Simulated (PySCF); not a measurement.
Does the structure fit the spectrum?

A compound C5H7NOSi gives the data below (simulated from a calculation) and was assigned the structure `[SiH3]Oc1ccccn1`.

¹³C{¹H} NMR (computed): δ 160.2 (CH), 153.9 (C), 153.1 (CH), 139.9 (CH), 107.0 (CH).

¹H NMR (600 MHz, computed): δ 8.47 (d, 1H), 6.77 (t, 1H), 6.70 (d, 1H), 6.51 (m, 1H), 6.38 (br, 1H), 4.79 (m, 2H).

[PySCF 2.14: structure optimised with GFN2-xTB; shieldings: GIAO PBE0/pcSseg-1; non-relativistic Hamiltonian; rapidly exchanging positions averaged; a single conformation; no solvent]

Scale: ¹H (31.72 ppm), ¹³C (186.93 ppm) vs TMS (reference shieldings calculated alike).

Task: Compare with the shifts computed for the proposed structure, pairing carbons in order of shift.

Result: Mapped SMILES: `[SiH3:1][O:2][c:3]1[cH:4][cH:5][cH:6][cH:7][n:8]1`. Hydrogens are named by the atom that carries them.

```
atom  computed for proposal  given list  difference
  C3                  168.9       160.2        +8.7
  C7                  154.0       153.9        +0.1
  C5                  145.5       153.1        -7.6
  C6                  121.2       139.9       -18.7
  C4                  116.8       107.0        +9.8
```

The rms difference is 10.8 ppm and the largest -18.7 ppm at C6 (aromatic CH). The carbon types in order of shift don't match either: C, CH, CH, CH, CH for the proposal against CH, C, CH, CH, CH in the data. The proposal doesn't fit.

Task: Which isomer fits?

Result: `[SiH2]1C=C(NC=O)C=C1`.

1. Carbon types of the structure: 1 × C, 4 × CH, leaving 3 H on heteroatoms.
2. δC 160.2: amide carbonyl carbon; lone-pair donation from the attached heteroatom keeps it upfield of a ketone carbonyl.
3. δC 153.9: alkene carbon bearing nitrogen; an sp2 carbon further deshielded by the attached heteroatom.
4. δC 153.1, 139.9: alkene CH; an sp2 carbon of a C=C bond.
5. δC 107.0: β carbon of an enol-ether or enamine type C=C; the O or N lone pair pushes π density onto this β carbon and shields it.

Other isomers checked: [SiH3]Oc1ccncc1 (rms 11.9 ppm); [SiH3]Oc1cccnc1 (rms 12.1 ppm).

The shifts were computed for this structure.

Exchangeable OH/NH protons stand at their gas-phase positions; hydrogen bonding in a real sample shifts them, mostly to higher δ. Amide-type NH protons are broadened by 14N but still split neighbouring CH signals. Shifts are as computed. Against solution values, carbons near 30 ppm lie about +3 ppm off and those near 130 ppm about +5 ppm. Of 1211 compounds with measured shifts, 218 miss one by over three times the rms of a fit or turn the order of signals round; such compounds aren't used in these exercises. The C=O carbon of an acid or of an amide with N–H lies up to 10 ppm further downfield in solution, through hydrogen bonding that the calculation lacks. Multiplicities follow the n + 1 count of equivalent neighbours, as no J values were calculated; m marks all less simple cases, F and P coupling included.

Timing: 4 timed runs behind this (PBE0/pcSseg-1 NMR shielding; inputs of 15 atoms) took 21 to 86 s of wall time each, on one thread of AMD EPYC or Arm Neoverse V2 (where recorded). Some hosts were shared, so the times are rough.
